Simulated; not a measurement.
Calculation: frozen-core CCSDTQ/6-31g // PBE0-D3(BJ)/def2-TZVP.

Input:
```yaml
crystal:
  periodic: [false, false, false]
  atoms:
    - { symbol: B, position_ang: [-0.547074, -0.034881, 0.004787] }
    - { symbol: C, position_ang: [0.927485, -0.289611, -0.004675] }
    - { symbol: H, position_ang: [-1.325656, -0.94318, 0.020598] }
    - { symbol: H, position_ang: [-0.960041, 1.093623, -0.003452] }
    - { symbol: H, position_ang: [1.905286, 0.174048, -0.017258] }
basis:
  gaussian: { orbitals: "6-31g" }
correlation:
  method: ccsdtq
magnetization:
  spin_polarized: true
  initial_magnetization: 2
```

Output:

```
WARN dft: RAYON_NUM_THREADS=2 ignored (pool sized by the plan → 2); use --threads N
Functional definition: HF
557 factors; integrals over basis functions are off by at most 1.6e-7 eV
mean field evaluation 1: about -1744.9542 eV, gradient 9.7e0 eV
mean field evaluation 2: about -1744.9543 eV, gradient 9.7e0 eV
mean field evaluation 4: about -1746.1403 eV, gradient 1.3e0 eV
mean field evaluation 8: about -1746.1824 eV, gradient 6.8e-5 eV
mean field evaluation 16: about -1746.1418 eV, gradient 1.3e0 eV
mean field -1746.18215944 eV, -64.1710107545 hartree, gradient 2.6e-6 eV, S^2 2.015316; 1 other end points of the search recorded, 0 dependent functions left out
2 core orbitals not correlated
reference -1746.18215944 eV, -64.1710107545 hartree; 6, 4 occupied and 16, 18 virtual orbitals, 557 factors
second order -2.68134661 eV of doubles, -0.00000000 eV of singles
cycle   1  -3.16829770 eV  change   -4.9e-1 eV  update   5.8e-2
cycle   2  -3.44511349 eV  change   -2.8e-1 eV  update   2.6e-2
cycle   3  -3.47855418 eV  change   -3.3e-2 eV  update   1.2e-2
cycle   4  -3.48646779 eV  change   -7.9e-3 eV  update   6.3e-3
cycle   5  -3.48688171 eV  change   -4.1e-4 eV  update   2.3e-3
cycle   6  -3.48674920 eV  change    1.3e-4 eV  update   1.0e-3
cycle   7  -3.48673882 eV  change    1.0e-5 eV  update   5.1e-4
cycle   8  -3.48689813 eV  change   -1.6e-4 eV  update   2.0e-4
cycle   9  -3.48697109 eV  change   -7.3e-5 eV  update   9.4e-5
cycle  10  -3.48694150 eV  change    3.0e-5 eV  update   3.5e-5
cycle  11  -3.48694473 eV  change   -3.2e-6 eV  update   1.8e-5
cycle  12  -3.48694322 eV  change    1.5e-6 eV  update   8.5e-6
cycle  13  -3.48694445 eV  change   -1.2e-6 eV  update   3.3e-6
cycle  14  -3.48694437 eV  change    7.5e-8 eV  update   1.6e-6
cycle  15  -3.48694333 eV  change    1.0e-6 eV  update   7.7e-7
cycle  16  -3.48694282 eV  change    5.2e-7 eV  update   3.6e-7
Total energy: -1749.66910225 eV, -64.2991535395 hartree
```
